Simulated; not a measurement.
Task: Coulomb parameter of the 5f shell of neutral neptunium in the model configuration [Rn] 5f2 6d1 7s2 7p2, as a second difference U = [E(n + 0.5) + E(n - 0.5) - 2 E(n)] / (0.5)^2 with all orbitals relaxed. "Bare": the charge of the atom changes with n. "Screened": the 7p shell takes up the change at fixed total charge, which measures U(5f,5f) + U(7p,7p) - 2 U(5f,7p). Method: scalar-relativistic Kohn-Sham, PBE, spin-unpolarised, spherical densities, point nucleus; computed with a radial shooting solver on a logarithmic mesh with Libxc functionals. Estimate both.

Result: U(bare) = 11.457 eV, U(screened by 7p) = 5.759 eV, against the Slater integral F0(5f,5f) = 19.730 eV with frozen orbitals. The step up makes a negative ion, whose loosely bound charge lowers the bare value.

Time and hardware: 5 timed runs behind this needed 0.23 to 0.3 s of wall time each (median 0.26 s), on one thread (processor not recorded).
